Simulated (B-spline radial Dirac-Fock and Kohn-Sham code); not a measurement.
Z = 109 (meitnerium), transition energy 46.7 keV. These are calculated numbers from a radial finite-basis atomic code; the model is a Dirac-Hartree-Slater potential of the neutral atom with a Latter tail (no hole, which puts coefficients of high multipoles low close above an edge), finite nucleus with surface currents. The K shell is not open to conversion at this energy. Subshells that would emit electrons below 1 keV are left out.

Problem. A pure transition shows α(L) = 446000, L1/L2 = 29.4 and L1/L3 = 0.140. What is its multipolarity?
A. M2
B. M3
C. M1
D. E4
E. E1
F. M4
G. E2
H. E3

Solution. B. For comparison, α(L), L1/L2, L1/L3 are E1 0.961, 0.461, 0.458; E2 1550, 0.0421, 0.0635; E3 52300, 0.0145, 0.0229; E4 610000, 0.00744, 0.00830; M1 199, 5.94, 399; M2 7970, 18.2, 2.20; M4 1.32e+07, 34.0, 0.0224.
